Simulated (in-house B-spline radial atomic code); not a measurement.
Radial electron density of Pu+, [Rn] 5f6 7s1. Level of theory: scalar-relativistic (X2C) wB97X, spin-polarised, spherical fractional occupations, Fermi nucleus of rms radius 5.8948 fm; calculated with a radial B-spline atomic code at the basis-set limit.

Caution: exact exchange at fractional occupations of open shells leaves self-interaction of up to several eV.

One-electron X2C: radii and densities carry no picture-change correction, so inner-shell <1/r> comes out high (for 1s by about 2 % at Z = 33, 5 % at 54, 10 % at 75, 30 % at 118) and <r> low.

Columns: r (bohr), 4πr²n(r) (electrons per bohr), bar.

```
0.000213    7.255 ##
0.000269    9.676 ##
 0.00034     12.8 ###
 0.00043    16.81 ####
0.000544    21.94 #####
0.000689    28.46 #######
0.000871    36.53 #########
  0.0011    46.42 ###########
 0.00139    58.32 ##############
 0.00176    72.37 #################
 0.00223    88.23 #####################
 0.00282      105 #########################
 0.00356    121.2 #############################
 0.00451    135.4 ################################
  0.0057    144.7 ##################################
 0.00721    147.1 ###################################
 0.00912    141.6 ##################################
  0.0115    130.9 ###############################
  0.0146    120.8 #############################
  0.0185    120.9 #############################
  0.0233    136.9 #################################
  0.0295    164.3 #######################################
  0.0373    184.7 ############################################
  0.0472    179.7 ###########################################
  0.0597    155.8 #####################################
  0.0755    146.3 ###################################
  0.0955      167 ########################################
   0.121    178.1 ##########################################
   0.153    144.4 ##################################
   0.193    111.4 ###########################
   0.244    122.4 #############################
   0.309    126.4 ##############################
   0.391    85.62 ####################
   0.495    49.67 ############
   0.625    42.14 ##########
   0.791       35 ########
       1    22.66 #####
    1.27    14.64 ###
     1.6    9.893 ##
    2.02    5.424 #
    2.56    2.283 #
    3.24   0.8908 
     4.1   0.3799 
    5.18   0.1471 
    6.55  0.03719 
    8.29 0.004978 
    10.5 0.0002786 
    13.3 5.238e-06
```

On this grid the curve has 4 maxima, near 0.00721, 0.0373, 0.121, 0.309 bohr.

The 7s up radial function P(r) = rR(r), positive near the nucleus:

```csv
r (bohr),P
0.000213,0.01431
0.00034,0.01897
0.000544,0.02476
0.000871,0.03179
0.00139,0.03975
0.00223,0.0479
0.00356,0.05374
0.0057,0.05279
0.00912,0.03783
0.0146,0.002381
0.0233,-0.04636
0.0373,-0.06886
0.0597,-0.006054
0.0955,0.09184
0.153,0.01172
0.244,-0.1323
0.391,0.0844
0.625,0.1268
1,-0.2628
1.6,-0.07041
2.56,0.4932
4.1,0.5345
6.55,0.1894
10.5,0.01661
```

Timing: the run behind this took 3.2 s on one thread (processor not recorded).
